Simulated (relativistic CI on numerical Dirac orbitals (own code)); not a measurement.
Electric-dipole lines of At⁶⁰⁺

Method of calculation: Dirac-Coulomb-Breit CI, orbitals from a KLI potential per configuration, QED by a radiative potential, unscaled Slater integrals (own radial code, finite nucleus).

Configuration list (outside the closed core [Ne]): 3s2 3p6 3d7, 3s2 3p5 3d8, 3s2 3p4 3d9, 3s 3p6 3d8, 3p6 3d9, 3s 3p5 3d9, 3s2 3p6 3d6 4s, 3s2 3p6 3d6 4p, 3s2 3p4 3d8 4s, 3s2 3p6 3d6 4d, 3s2 3p4 3d8 4p, 3s2 3p5 3d7 4s, 3s2 3p6 3d6 4f, 3s2 3p4 3d8 4d, 3s 3p5 3d8 4s, 3s2 3p5 3d7 4p, 3s 3p5 3d8 4p, 3s2 3p6 3d5 4s2, 3s2 3p5 3d7 4d, 3s 3p5 3d8 4d, 3s 3p6 3d7 4s, 3s2 3p6 3d5 4s 4p, 3s2 3p5 3d7 4f, 3p6 3d8 4s, 3s2 3p6 3d6 5s, 3s2 3p6 3d5 4p2, 3s 3p6 3d7 4p, 3p6 3d8 4p, 3s2 3p6 3d6 5p, 3s2 3p5 3d6 4s2, 3s2 3p6 3d6 5d, 3p6 3d8 4d, 3s2 3p6 3d6 5f, 3s 3p6 3d6 4s2, 3s2 3p5 3d7 5s, 3s2 3p6 3d6 6s. Levels of other configurations are missing.

| λ vac (Å) | Lower | Upper | A (s⁻¹) | gf | Branching (%) |
| --- | --- | --- | --- | --- | --- |
| 4.1377 | 3s2 3p6 3d7 4F_9/2 [1] | 3s2 3p5 3d7 4s 4F°_9/2 [336] | 1.93e+13 | 4.96e-01 | 84.2 |
| 4.1909 | 3s2 3p6 3d7 4F_9/2 [1] | 3s2 3p5 3d7 4s 2G°_9/2 [317] | 2.92e+13 | 7.69e-01 | 95.7 |
| 4.1984 | 3s2 3p6 3d7 4F_9/2 [1] | 3s2 3p5 3d7 4s 4G°_11/2 [312] | 1.76e+13 | 5.59e-01 | 95.7 |
| 4.1996 | 3s2 3p6 3d7 2D_5/2 [3] | 3s2 3p5 3d7 4s 2F°_7/2 [328] | 4.03e+13 | 8.52e-01 | 95.1 |
| 4.2079 | 3s2 3p6 3d7 4F_9/2 [1] | 3s2 3p5 3d7 4s 4G°_11/2 [309] | 3.70e+13 | 1.18e+00 | 97.4 |
| 4.6267 | 3s2 3p6 3d7 4F_9/2 [1] | 3s2 3p6 3d6 4p 2H°_11/2 [166] | 1.83e+13 | 7.05e-01 | 99.5 |
| 11.328 | 3s2 3p6 3d7 2H_9/2 [15] | 3s2 3p5 3d8 2F°_7/2 [71] | 1.09e+13 | 1.68e+00 | 57.9 |
| 11.439 | 3s2 3p6 3d7 4F_9/2 [5] | 3s2 3p5 3d8 2G°_9/2 [56] | 4.52e+12 | 8.86e-01 | 25.9 |
| 11.489 | 3s2 3p6 3d7 4F_7/2 [4] | 3s2 3p5 3d8 4D°_7/2 [55] | 4.29e+12 | 6.79e-01 | 27.9 |
| 11.544 | 3s2 3p6 3d7 2H_11/2 [9] | 3s2 3p5 3d8 2G°_9/2 [56] | 1.15e+13 | 2.29e+00 | 65.8 |
| 11.546 | 3s2 3p5 3d8 2H°_11/2 [35] | 3s2 3p4 3d9 2G_9/2 [92] | 1.43e+13 | 2.86e+00 | 68.9 |
| 11.553 | 3s2 3p6 3d7 2F_7/2 [10] | 3s2 3p5 3d8 2F°_5/2 [58] | 9.22e+12 | 1.11e+00 | 54.6 |
| 13.130 | 3s2 3p5 3d8 4G°_11/2 [20] | 3s 3p6 3d8 4F_9/2 [74] | 9.26e+12 | 2.39e+00 | 63.5 |
| 20.703 | 3s2 3p6 3d7 4F_9/2 [1] | 3s2 3p5 3d8 4D°_7/2 [25] | 3.50e+12 | 1.80e+00 | 89.6 |
| 20.878 | 3s2 3p6 3d7 4F_7/2 [4] | 3s2 3p5 3d8 4D°_5/2 [37] | 1.84e+12 | 7.23e-01 | 62.5 |
| 20.945 | 3s2 3p6 3d7 4F_9/2 [5] | 3s2 3p5 3d8 2G°_7/2 [38] | 2.89e+12 | 1.52e+00 | 81.3 |
| 21.107 | 3s2 3p6 3d7 2D_5/2 [3] | 3s2 3p5 3d8 2P°_3/2 [28] | 2.54e+12 | 6.78e-01 | 70.6 |
| 21.188 | 3s2 3p6 3d7 2H_11/2 [9] | 3s2 3p5 3d8 2G°_9/2 [40] | 2.67e+12 | 1.80e+00 | 81.8 |
| 21.493 | 3s2 3p6 3d7 2D_5/2 [3] | 3s2 3p5 3d8 2D°_5/2 [27] | 1.78e+12 | 7.39e-01 | 83.4 |
| 21.845 | 3s2 3p6 3d7 4F_9/2 [1] | 3s2 3p5 3d8 4F°_9/2 [23] | 1.75e+12 | 1.25e+00 | 96.1 |

Terms are leading LS components. Brackets give the number of a level in order of energy, since labels repeat. The list gives strong lines, with weight on those to low levels, without lines whose two gauges differ by over a factor of 2.5, among the lowest 400 of 9866 levels, so that lines to higher ones, which can be the strongest, are missing. Levels whose partners in the same complex of configurations lie outside the list can be far off, and so can their lines. Rates are taken at the computed energies, electric ones in the length gauge.

At this charge energies of transitions that change n are usually good to better than 1 %, and those within a shell (Δn = 0) to a few per cent.

LS names give the leading component of a level, which can be under half, so a name can repeat, a term be missing and a line seem to break the LS rules.

The run behind this needed 12 s (wall time) on one thread (processor not recorded).
